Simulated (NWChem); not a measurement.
## How basis sets differ on C2H2BF (SMILES C#CBF)

The species is C2H2BF (6 atoms), meant as a singlet with charge 0. As SMILES, `C#CBF`. Geometry: relaxed at PBE0-D4/def2-TZVP.

```xyz
6

C    -0.0211    0.9884   -1.2585
C     0.0009    0.2224   -0.3272
B     0.0260   -0.6846    0.8918
F     0.0649   -1.9944    0.7290
H    -0.0404    1.6585   -2.0876
H     0.0117   -0.2543    2.0064
```

Each level gives the dipole moment (D). The values are calculated.

```csv
level,kind,program,value (D),CPU time
M06-2X/MINI,hybrid meta-GGA,NWChem,1.05,3.6 s
M06-2X/SBKJC-VDZ (core potential),hybrid meta-GGA,NWChem,2.05,5.7 s
M06-2X/LANL2DZ,hybrid meta-GGA,NWChem,2.00,7.3 s
M06-2X/jorge-DZP,hybrid meta-GGA,NWChem,1.63,12 s
```

The values span 1.05 to 2.05 D. CPU times are rough (shared hosts, several kinds of processor): they show what a rung costs within a factor of a few.

Hardware used for the timed runs behind this: one thread of Intel Xeon Platinum 8259CL (Skylake/Cascade Lake). The machines were shared with other jobs.
